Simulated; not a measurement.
Series CuX(NCMe): binding per atom (eV) at several levels, gas phase, relaxed structures. Binding counts from free atoms in the multiplicity of their measured ground term, without zero-point energy. Names give formal oxidation states. A dash marks a value that wasn't run or was left out as unsound. The structures are stationary points that may keep the symmetry of their start.

| species | state | geometry | PBE-D4/def2-SVP | PBE-D4/def2-TZVPD | r2SCAN-D4/def2-TZVP | B3LYP-D4/6-31G | PBE0-D4/def2-TZVP |
| --- | --- | --- | --- | --- | --- | --- | --- |
| Cu(NCMe)F (C2H3CuFN) | singlet | PBE-D4/def2-SVP | 4.33 | 4.27 | 4.11 | – | 4.07 |
| Cu(NCMe)H (C2H4CuN) | singlet | B3LYP-D4/def2-SVP | 4.05 | 3.98 | 3.86 | 3.87 | 3.83 |
| Cu(NCMe)Cl (C2H3ClCuN) | singlet | B3LYP-D4/def2-SVP | 4.24 | 4.17 | 4.04 | 4.03 | 4.02 |
| Cu(NCMe)(SH) (C2H4CuNS) | singlet | PBE-D4/def2-SVP | 4.09 | 4.03 | 3.91 | 3.84 | 3.88 |
| Cu(NCMe)(OH) (C2H4CuNO) | singlet | r2SCAN-D4/def2-SVP | 4.23 | 4.19 | 4.04 | – | 3.99 |
| Cu(NCMe)(NH2) (C2H5CuN2) | singlet | PBE-D4/def2-SVP | 4.08 | 4.03 | 3.88 | 3.89 | 3.85 |
| Cu(NCMe)(OMe) (C3H6CuNO) | singlet | r2SCAN-D4/def2-SVP | 4.24 | – | 4.05 | 4.04 | 4.02 |
| Cu(NCMe)(SMe) (C3H6CuNS) | singlet | r2SCAN-D4/def2-SVP | 4.13 | 4.08 | 3.97 | 3.93 | 3.96 |
| Cu(NCMe)(OtBu) (C6H12CuNO) | singlet | PBE-D4/def2-SVP | 4.33 | – | 4.16 | 4.14 | 4.16 |

Estimate the column for PBE0-D4/def2-TZVPD.

Cu(NCMe)F (C2H3CuFN) 4.08; Cu(NCMe)H (C2H4CuN) 3.84; Cu(NCMe)Cl (C2H3ClCuN) 4.03; Cu(NCMe)(SH) (C2H4CuNS) 3.89; Cu(NCMe)(OH) (C2H4CuNO) 4.01; Cu(NCMe)(NH2) (C2H5CuN2) 3.87; Cu(NCMe)(SMe) (C3H6CuNS) 3.96.

Run times: 105 timed runs behind this (inputs of 8 to 21 atoms) took 0.5 s to 4 min of wall time each (median 6.5 s), on 4 threads of various Arm Neoverse and Intel Xeon processors. Among them: PBE-D4/def2-SVP single point (9 runs, 8 to 21 atoms), 0.5 to 3.8 s each; r2SCAN-D4/def2-SVP relaxation (3 runs, 9 to 12 atoms), 13 to 18 s each. This isn't a like-for-like benchmark. The hosts were shared, and the program was a development build.
